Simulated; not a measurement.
All-electron atom: Cn I in [Rn] 5f14 6d10 7s2 (a chosen configuration; the ground configuration is not known). All-electron calculation, Dirac Kohn-Sham, PBE, spin-unpolarised, spherical densities, finite nucleus; Fermi nuclear charge, rms radius 6.07 fm (estimated from 0.836 A^(1/3) + 0.57 fm). Program: a radial shooting solver on a logarithmic mesh with Libxc functionals.

Normalised radial functions P(r) = r R(r) (large component), r in bohr:

```
   r/bohr * 6d3/2 (the largest magnitude, 0.873, reaches the edge; | marks zero)
 0.001328                             *
 0.002112                             *
 0.003386                             *
 0.005385                             *
 0.008564                             *
  0.01362                             |*
  0.02184                             | *
  0.03473                             |   *
  0.05523                             |      *
  0.08855                             |    *
   0.1408                        *    |
    0.224                     *       |
   0.3562                             |       *
   0.5711                             |         *
   0.9083             *               |
    1.445  *                          |
    2.316             *               |
    3.683                        *    |
    5.858                            *|
```

6d3/2: eigenvalue -10.154 eV, 3 radial nodes at r = 0.115, 0.295, 0.692 bohr, <r> = 1.67 bohr, 90 % of the charge inside 2.53 bohr.

The run behind this took 0.22 s on one thread (processor not recorded).
